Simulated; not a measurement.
H$_{4}$Cl$_{2}$Ga$_{2}$, singlet, geometry from GFN2-xTB (such geometries of metal compounds can be far from the true shape); R2SCAN/3-21G run with an electronic-structure code.

The program was given this input:
Input:
```yaml
crystal:
  periodic: [false, false, false]
  atoms:
    - {symbol: Ga, position_ang: [1.62823657, -0.00036329, -0.00619101]}
    - {symbol: Ga, position_ang: [-1.62823657, 0.00036329, 0.00619101]}
    - {symbol: Cl, position_ang: [0.00032830, 1.60113949, -0.00761274]}
    - {symbol: H, position_ang: [2.36593194, 0.00596088, 1.35574437]}
    - {symbol: H, position_ang: [2.35555095, -0.00701433, -1.37369677]}
    - {symbol: Cl, position_ang: [-0.00032830, -1.60113949, 0.00761274]}
    - {symbol: H, position_ang: [-2.35555095, 0.00701433, 1.37369677]}
    - {symbol: H, position_ang: [-2.36593194, -0.00596088, -1.35574437]}
basis:
  gaussian:
    orbitals: 3-21G.json
    final_grid: {core_spheres: 14, valence_spheres: 28, degree: 59}
hamiltonian:
  xc: r2scan
```
The basis file holds 3-21G in the JSON format of the Basis Set Exchange.

What the program printed (banner, timings and long lists left out):

```
Functional definition: r2SCAN
1024 factors; their error is unknown
mean field evaluation 1: about -129226.2596 eV, gradient 1.9e1 eV
mean field evaluation 2: about -129226.8089 eV, gradient 1.4e1 eV
mean field evaluation 4: about -129227.4603 eV, gradient 6.1e-1 eV
mean field evaluation 8: about -129227.3048 eV, gradient 6.0e-4 eV
mean field -129227.30478966 eV, -4749.0158576067 hartree, gradient 1.1e-5 eV, S^2 0.000000; 0 other end points of the search recorded, 0 dependent functions left out
reference -129227.30480765 eV, -4749.0158582681 hartree; 50, 50 occupied and 30, 30 virtual orbitals, 1024 factors
Total energy: -129227.30480765 eV, -4749.0158582681 hartree
```
